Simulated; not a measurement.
Two structures of CH10O2Si2, closed shell, reached by relaxing down either side of one saddle point (PBE0-D4/def2-TZVP). Energies are electronic, without zero-point energy. Program: an electronic-structure code. Basis: def2-TZVPP and def2-QZVPP. Cores are frozen in the correlated methods. Extrapolation: Hartree–Fock as exp(−7.88 √X), correlation as X^−2.97. First:

```json
{"atom": "Si1", "x (Å)": "-0.2253", "y (Å)": "-0.2983", "z (Å)": "-0.3619"}
{"atom": "H2", "x (Å)": "0.9801", "y (Å)": "-0.8457", "z (Å)": "-1.0325"}
{"atom": "O3", "x (Å)": "-1.3667", "y (Å)": "-0.0435", "z (Å)": "-1.5258"}
{"atom": "Si4", "x (Å)": "-1.6879", "y (Å)": "0.6752", "z (Å)": "-2.9504"}
{"atom": "H5", "x (Å)": "0.0595", "y (Å)": "1.0178", "z (Å)": "0.2680"}
{"atom": "H6", "x (Å)": "-0.8361", "y (Å)": "-1.2473", "z (Å)": "0.5931"}
{"atom": "H7", "x (Å)": "2.4151", "y (Å)": "-0.3408", "z (Å)": "1.3028"}
{"atom": "O8", "x (Å)": "1.6008", "y (Å)": "-0.7782", "z (Å)": "1.5623"}
{"atom": "C9", "x (Å)": "1.2041", "y (Å)": "-0.2940", "z (Å)": "2.8297"}
{"atom": "H10", "x (Å)": "-3.0429", "y (Å)": "0.2651", "z (Å)": "-3.3957"}
{"atom": "H11", "x (Å)": "-1.6481", "y (Å)": "2.1567", "z (Å)": "-2.8117"}
{"atom": "H12", "x (Å)": "-0.6914", "y (Å)": "0.2720", "z (Å)": "-3.9801"}
{"atom": "H13", "x (Å)": "1.0039", "y (Å)": "0.7831", "z (Å)": "2.8129"}
{"atom": "H14", "x (Å)": "1.9534", "y (Å)": "-0.5103", "z (Å)": "3.5982"}
{"atom": "H15", "x (Å)": "0.2813", "y (Å)": "-0.8117", "z (Å)": "3.0911"}
```

Second:

```json
{"atom": "Si1", "x (Å)": "-1.2583", "y (Å)": "-0.0151", "z (Å)": "0.7823"}
{"atom": "H2", "x (Å)": "2.8267", "y (Å)": "-0.1996", "z (Å)": "-1.3172"}
{"atom": "O3", "x (Å)": "-1.6746", "y (Å)": "0.0117", "z (Å)": "-0.7840"}
{"atom": "Si4", "x (Å)": "-1.1150", "y (Å)": "0.2640", "z (Å)": "-2.3039"}
{"atom": "H5", "x (Å)": "-1.5865", "y (Å)": "1.2838", "z (Å)": "1.4279"}
{"atom": "H6", "x (Å)": "-1.9953", "y (Å)": "-1.1175", "z (Å)": "1.4487"}
{"atom": "H7", "x (Å)": "2.2066", "y (Å)": "-0.2426", "z (Å)": "-0.9019"}
{"atom": "O8", "x (Å)": "0.3591", "y (Å)": "-0.2642", "z (Å)": "0.8526"}
{"atom": "C9", "x (Å)": "1.1159", "y (Å)": "-0.1976", "z (Å)": "2.0388"}
{"atom": "H10", "x (Å)": "-2.2895", "y (Å)": "0.4281", "z (Å)": "-3.1945"}
{"atom": "H11", "x (Å)": "-0.2787", "y (Å)": "1.4910", "z (Å)": "-2.3528"}
{"atom": "H12", "x (Å)": "-0.3085", "y (Å)": "-0.8982", "z (Å)": "-2.7529"}
{"atom": "H13", "x (Å)": "0.9429", "y (Å)": "0.7422", "z (Å)": "2.5758"}
{"atom": "H14", "x (Å)": "2.1728", "y (Å)": "-0.2533", "z (Å)": "1.7730"}
{"atom": "H15", "x (Å)": "0.8823", "y (Å)": "-1.0326", "z (Å)": "2.7081"}
```

(1) Which bonds change from the first to the second?

(2) Give the saddle point's structure and its height above each. (To be estimated.)

No T1 diagnostic of these runs exceeds 0.013.

Results:

(1) Si₂H₆O ([SiH3][O][SiH3]) + CH₄O ([CH3][OH]) → CH₈O₂Si₂ ([CH3][O][SiH2][O][SiH3]) + H₂; bonds formed: Si1–O8, H2–H7; bonds broken: Si1–H2, H7–O8.

(2) Computed: 35.17 kcal/mol above the first and 53.94 kcal/mol above the second (CCSD(T) at an estimated basis limit (MP2 extrapolated from triple and quadruple zeta, plus CCSD(T) − MP2 in triple zeta)).
```
atom    x (Å)    y (Å)    z (Å)
 Si1  -0.5975   0.4047   0.3258
  H2   0.8306   0.7296  -0.6855
  O3  -1.4503   0.0210  -1.0252
 Si4  -1.0974   0.1555  -2.6268
  H5  -0.5446   1.8291   0.7488
  H6  -1.4747  -0.2344   1.3569
  H7   1.3097   0.0535   0.1457
  O8   0.8412  -0.5669   0.9275
  C9   1.2365  -0.7073   2.2919
 H10  -2.3146  -0.2514  -3.3708
 H11  -0.7445   1.5522  -2.9918
 H12   0.0279  -0.7418  -2.9962
 H13   1.7415   0.1964   2.6379
 H14   1.9006  -1.5663   2.3780
 H15   0.3357  -0.8739   2.8837
```

Labels in which every atom is bracketed show which atoms are joined, not bond orders.

For scale, one of the runs: CCSD(T)/def2-TZVPP, 317 basis functions, launched by `dft run in.yaml --threads 8 --pin off --events-out ev --progress --plain --max-ram 19148MiB`. Hardware: 8 CPU threads of an Arm Neoverse V2, shared host. Wall time 3.7 min; peak host memory 12 GiB.
